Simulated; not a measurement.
Ionisation ladder of promethium, from Pm22+ to Pm43+. Each ion is in the ground configuration listed by NIST, and IE = E(next ion) - E(this ion). Method: scalar-relativistic Kohn-Sham, PBE, spin-polarised, spherical densities, finite nucleus; open shells are filled with parallel spins first (spin-orbit coupling, left out, can overturn this in heavy ions); Fermi nuclear charge, rms radius 4.962 fm; computed with a radial shooting solver on a logarithmic mesh with Libxc functionals.

species      configuration  E (hartree)  IE, Delta-SCF (eV)  -e(HOMO) (eV)     HOMO  <r> HOMO (bohr)  IE, NIST (eV)       kind  error (eV)
Pm22+             [Kr] 4d3   -9813.7442              689.66         671.07    4d up            0.588            689     theory        +0.7
Pm23+             [Kr] 4d2   -9788.3997              727.61         708.80    4d up            0.582            730     theory        -2.4
Pm24+             [Kr] 4d1   -9761.6606              765.95         746.97    4d up            0.575            767     theory        -1.1
Pm25+                 [Kr]   -9733.5126              927.80         908.64       4p            0.560            916     theory       +11.8
Pm26+    [Ar] 3d10 4s2 4p5   -9699.4165              966.86         947.77  4p down            0.555            956     theory       +10.9
Pm27+    [Ar] 3d10 4s2 4p4   -9663.8851              1005.6         986.72  4p down            0.551            998     theory        +7.6
Pm28+    [Ar] 3d10 4s2 4p3   -9626.9295              1056.3         1036.5    4p up            0.546           1040     theory       +16.3
Pm29+    [Ar] 3d10 4s2 4p2   -9588.1106              1096.8         1077.0    4p up            0.542           1113     theory       -16.2
Pm30+    [Ar] 3d10 4s2 4p1   -9547.8051              1136.9         1117.3    4p up            0.538           1158     theory       -21.1
Pm31+        [Ar] 3d10 4s2   -9506.0263              1269.2         1249.1       4s            0.522           1261     theory        +8.2
Pm32+        [Ar] 3d10 4s1   -9459.3854              1315.2         1294.9    4s up            0.519           1309  semi-emp.        +6.5
Pm33+            [Ar] 3d10   -9411.0537              2261.0         2214.3       3d            0.229           2251     theory       +10.0
Pm34+             [Ar] 3d9   -9327.9622              2357.1         2309.8  3d down            0.226           2344     theory       +13.1
Pm35+             [Ar] 3d8   -9241.3395              2454.3         2406.5  3d down            0.224           2443     theory       +11.3
Pm36+             [Ar] 3d7   -9151.1445              2552.5         2504.2  3d down            0.222           2549     theory        +3.5
Pm37+             [Ar] 3d6   -9057.3401              2651.6         2602.9  3d down            0.220           2652     theory        -0.4
Pm38+             [Ar] 3d5   -8959.8958              2780.8         2730.1    3d up            0.217           2755     theory       +25.8
Pm39+             [Ar] 3d4   -8857.7015              2885.0         2833.7    3d up            0.215           2892     theory        -7.0
Pm40+             [Ar] 3d3   -8751.6803              2990.2         2938.4    3d up            0.213           2997     theory        -6.8
Pm41+             [Ar] 3d2   -8641.7930              3096.3         3044.1    3d up            0.211           3112     theory       -15.7
Pm42+             [Ar] 3d1   -8528.0050              3203.2         3150.7    3d up            0.209           3219     theory       -15.8
Pm43+                 [Ar]   -8410.2886              3565.8         3520.1       3p            0.235           3519     theory       +46.8

Reference values: NIST Atomic Spectra Database (exp. = measured, semi-emp. = semi-empirical, theory = theoretical value adopted there). Errors are taken from the NIST values before rounding. The ionisation energy per charge of the ion left behind rises most, in proportion, at Pm33+ ([Ar] 3d10), from 39.854 to 66.501 eV. Open shells are spherical and high-spin; term and fine-structure splittings are not resolved. Spin-orbit splitting is averaged out at the scalar-relativistic level.

Timing: 23 timed runs behind this took 0.16 to 0.27 s of wall time each (median 0.21 s), on one thread (processor not recorded).
